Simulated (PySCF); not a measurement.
## Computed structure and properties of [OsO2(CN)2]2+

System: [OsO2(CN)2]2+ (singlet); start: template (C2v). Method: PySCF 2.14.0, RKS BP86, Os def2-SVP with ECP60, O def2-SVP, C def2-SVP, N def2-SVP; non-relativistic Hamiltonian with scalar-relativistic core potentials where named; density fitting; no spin-orbit coupling.

Input of the relaxation:

```python
mol = gto.M(atom='''
Os     0.00000     0.00000     0.18756
O      0.84590     0.84590     1.03346
O     -0.84590    -0.84590     1.03346
C      1.15180    -1.15180    -0.96424
N      1.82730    -1.82730    -1.63974
C     -1.15180     1.15180    -0.96424
N     -1.82730     1.82730    -1.63974''',
    basis={'Os': 'def2-SVP', 'O': 'def2-SVP', 'C': 'def2-SVP', 'N': 'def2-SVP'},
    ecp={'Os': 'def2-SVP'},
    charge=2, spin=0)
mf = dft.RKS(mol, xc='B88,P86')
mf.grids.atom_grid = (50, 194)
mf = mf.density_fit()  # fitting sets: Os def2-universal-JKFIT, O def2-universal-JKFIT, C def2-universal-JKFIT, N def2-universal-JKFIT
mf.conv_tol = 1e-08; mf.max_cycle = 55
mf.kernel(dm0)  # dm0: converged density of the start geometry
# quasi-Newton relaxation in Cartesian coordinates to a largest gradient under 0.00045 Eh/bohr, steps kept in the point group
```

Run from Python with OMP_NUM_THREADS=2; the lines above give its settings. Where DIIS fails, smearing, a level shift and second-order steps follow.
It took 69 s on 2 threads of Arm Neoverse V2, on a shared host, from the converged density of the start.

Course of the relaxation:

```tsv
step	energy above end (eV)	largest force component within the symmetry (eV/Å)
0	4.3168	27.809
1	0.3175	5.578
2	0.0591	2.111
3	0.0052	0.201
4	0.0025	0.108
5	0.0016	0.048
6	0.0009	0.030
7	0.0004	0.025
8	0.0002	0.016
9	0.0000	0.009
10	0.0000	0.003
```

Relaxed geometry (C2v):

```xyz
7

Os    0.0000    0.0000    0.1779
O     0.9883    0.9883    1.1217
O    -0.9883   -0.9883    1.1217
C     1.1240   -1.1240   -0.9568
N     1.7773   -1.7773   -1.7306
C    -1.1240    1.1240   -0.9568
N    -1.7773    1.7773   -1.7306
```

```tsv
contact	Å
Os1–O2 (O)	1.687
Os1–O3 (O)	1.687
Os1–C4 (CN)	1.953
Os1–C6 (CN)	1.953
```

On the finer grid (75, 302):

- HOMO: -21.22 eV
- LUMO: -19.60 eV
- Dipole about the centre of mass: 2.44 D
- Set of Mulliken populations of Os1 outside the core potential: s 2.60, p 6.19, d 5.74, f 0.13
- D3(BJ) dispersion energy (not in the energies): -0.385 eV

| atom | Mulliken (e) | Löwdin (e) | spin (e) |
| --- | --- | --- | --- |
| Os1 | 1.34 | 0.64 | 0.00 |
| O2 | 0.07 | 0.27 | 0.00 |
| O3 | 0.07 | 0.27 | 0.00 |
| C4 | -0.09 | 0.02 | 0.00 |
| N5 | 0.35 | 0.39 | 0.00 |
| C6 | -0.09 | 0.02 | 0.00 |
| N7 | 0.35 | 0.39 | 0.00 |

On the grid (50, 194), as all that follows. Harmonic modes: a minimum; lowest 79 cm⁻¹ (negative: unstable), highest 2028 cm⁻¹, zero-point energy 0.564 eV.

Rigid scan of O along the line from its metal:

```json
{"distance to O2 (Å)": "1.39", "energy (eV)": "4.375"}
{"distance to O2 (Å)": "1.49", "energy (eV)": "1.568"}
{"distance to O2 (Å)": "1.59", "energy (eV)": "0.319"}
{"distance to O2 (Å)": "1.69", "energy (eV)": "0.000"}
{"distance to O2 (Å)": "1.79", "energy (eV)": "0.217"}
{"distance to O2 (Å)": "1.89", "energy (eV)": "0.721"}
{"distance to O2 (Å)": "2.09", "energy (eV)": "2.039"}
```

Taking off one CN (charge -1, singlet; the rest: singlet) in vacuum, both parts rigid, costs 25.77 eV; the small basis without counterpoise inflates it. Most of it is the attraction of opposite charges; other ways to part are cheaper, and one spin state was tried for the rest.

Rigid scan of CN along the line from its metal:

(distance to C4 (Å), energy (eV)): (1.65, 1.641), (1.75, 0.611), (1.85, 0.128), (1.95, 0.000), (2.05, 0.093), (2.15, 0.316), (2.35, 0.928)

One start shape was tried, so this needn't be the lowest isomer.
